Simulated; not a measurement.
Exchange energies: the exact (Fock) value of the Kohn-Sham orbitals and density-functional approximations, as 100 (|E| - |E exact|)/|E exact|, negative where the magnitude is too small. Species: Hg+ [Xe] 4f14 5d10 6s1; Re [Xe] 4f14 5d5 6s2; Re+ [Xe] 4f14 5d5 6s1; Tc [Kr] 4d5 5s2. All-electron calculation, non-relativistic Kohn-Sham, LDA (Slater exchange, Perdew-Wang correlation), spin-polarised, spherical densities, point nucleus. Program: a radial shooting solver on a logarithmic mesh with Libxc functionals. Every spin shell is full or empty, so the densities are truly spherical. Functionals are evaluated on that one density, not self-consistently.

functional,Hg+,Re,Re+,Tc
exact (hartree),-344.827,-309.829,-309.755,-124.211
LDA,-3.78,-3.80,-3.81,-5.13
PBE,-0.32,-0.23,-0.24,-0.39
PBEsol,-1.77,-1.73,-1.74,-2.35
PW91,+0.07,+0.16,+0.16,+0.04
PW86,-0.37,-0.24,-0.25,-0.06
WC,-0.60,-0.52,-0.53,-0.88
AM05,-3.58,-3.60,-3.60,-4.75
SOGGA,-1.78,-1.74,-1.75,-2.37
EV93,-0.49,-0.38,-0.39,-0.15
APBE,+0.27,+0.38,+0.37,+0.39
SCAN,+0.07,+0.15,+0.15,+0.23
r2SCAN,-0.16,-0.09,-0.09,-0.05
MS2,-0.65,-0.56,-0.57,-0.50
Tao-Mo,-0.81,-0.73,-0.73,-0.73
TASK,-1.80,-1.81,-1.80,-2.33

Run times: 4 timed runs behind this took 0.23 to 0.4 s of wall time each, on one thread (processor not recorded).
